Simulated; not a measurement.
Values are calculated unless marked as measured or tabulated.
All-electron atom: Rn5+ in [Hg] 6p1. Code: a radial shooting solver on a logarithmic mesh with Libxc functionals. Model: Dirac Kohn-Sham, BLYP, spin-unpolarised, spherical densities, point nucleus; open shells fill j = l - 1/2 first.

Normalised radial functions P(r) = r R(r) (large component), r in bohr:

r            5s1/2    5d3/2
0.0007856   0.0974   0.0000
0.001056    0.1192   0.0000
0.00142     0.1443   0.0001
0.001909    0.1723   0.0002
0.002567    0.2016   0.0004
0.003451    0.2293   0.0007
0.00464     0.2501   0.0014
0.006238    0.2559   0.0028
0.008387    0.2353   0.0058
0.01128     0.1752   0.0118
0.01516     0.0653   0.0236
0.02038    -0.0916   0.0462
0.0274     -0.2649   0.0866
0.03685    -0.3820   0.1531
0.04954    -0.3403   0.2480
0.0666     -0.0727   0.3535
0.08954     0.3307   0.4138
0.1204      0.5556   0.3359
0.1619      0.2631   0.0520
0.2176     -0.4331  -0.3558
0.2926     -0.7942  -0.5979
0.3934     -0.2133  -0.3745
0.5289      0.8617   0.2758
0.711       1.3852   0.9205
0.956       1.0407   1.1219
1.285       0.4391   0.8522
1.728       0.1019   0.4312
2.323       0.0116   0.1388
3.124       0.0005   0.0253
4.199       0.0000   0.0022
5.646       0.0000   0.0001

5s1/2: eigenvalue -256.68 eV, 4 radial nodes at r = 0.0173, 0.0704, 0.182, 0.418 bohr, <r> = 0.768 bohr, 90 % of the charge inside 1.09 bohr. 5d3/2: eigenvalue -103.82 eV, 2 radial nodes at r = 0.168, 0.473 bohr, <r> = 1.04 bohr, 90 % of the charge inside 1.54 bohr.

Run time: the calculation behind this needed 0.19 s of wall time on one thread of Arm Neoverse V2. The host was shared with other jobs.
